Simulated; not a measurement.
A run on CH$_{6}$F$_{2}$Si$_{2}$ (`C[SiH](F)[SiH2]F`) with other settings.

```yaml
crystal:
  periodic: [false, false, false]
  atoms:
    - {symbol: C, position_ang: [-1.169408, -0.839643, 0.916391]}
    - {symbol: Si, position_ang: [0.493041, 0.007030, 0.762757]}
    - {symbol: F, position_ang: [1.646757, -1.083865, 1.026458]}
    - {symbol: Si, position_ang: [0.727854, 0.811390, -1.490479]}
    - {symbol: F, position_ang: [-0.458732, 1.755682, -1.855753]}
    - {symbol: H, position_ang: [-1.292990, -1.681253, 0.302676]}
    - {symbol: H, position_ang: [-1.293424, -1.188976, 1.945167]}
    - {symbol: H, position_ang: [-1.947770, -0.150429, 0.794058]}
    - {symbol: H, position_ang: [0.611449, 1.092792, 1.666932]}
    - {symbol: H, position_ang: [2.054329, 1.522106, -1.693602]}
    - {symbol: H, position_ang: [0.694893, -0.334629, -2.439383]}
basis:
  gaussian: {orbitals: def2-TZVPPP, fitting: {mean_field: def2-universal-jkfit}}
hamiltonian: {xc: {name: HF}}
output: {forces: true}
```

```sh
$ dft run in.yaml --threads 4 --pin off --events-out ev --progress --plain --max-ram 10444MiB
```

Output, abridged:

```
Error: <dir> can't be read: No such file or directory (os error 2)
```
